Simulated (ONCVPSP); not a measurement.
## PBE ONCV dataset for I (Z = 53), scalar-relativistic all-electron reference.

| Property | Result |
| --- | --- |
| Element | I |
| Generator | ONCVPSP 4.0.1 |
| Type | optimised norm-conserving Vanderbilt (ONCV) |
| Functional | PBE |
| Relativity | scalar-relativistic |
| Frozen core | [Ar] 3d10 4s2 |
| Valence charge | 23 |
| Reference configuration | 4p6 4d10 5s2 5p4 (charge +1) |
| Partial waves | 5s: rc 1.10 bohr, ncon 4, nbas 8, qcut 7.1 1/bohr, local; 4p+5p: rc 1.25 bohr, ncon 4, nbas 8, qcut 10.9 1/bohr, 2 projectors; 4d: rc 1.10 bohr, ncon 5, nbas 9, qcut 16.4 1/bohr, 2 projectors, debl 0.3 Ha; f scattering state at 0.07 Ha: rc 1.35 bohr, ncon 4, nbas 7, qcut 9.1 1/bohr, 2 projectors, debl 0.7 Ha |
| Local potential | the s channel |
| Core correction | none |

**Question.** Does the generator finish with these settings?

**Answer.** No. ONCVPSP 4.0.1 stopped with "optimize: ERROR ps0norm > uunorm, code will stop": the continuity conditions at rc already need more norm inside rc than the all-electron wave has, so norm conservation cannot be met. It happened in the s channel.

Run time: the ONCVPSP run behind this lasted 0.22 s of wall time on one thread (processor not recorded).
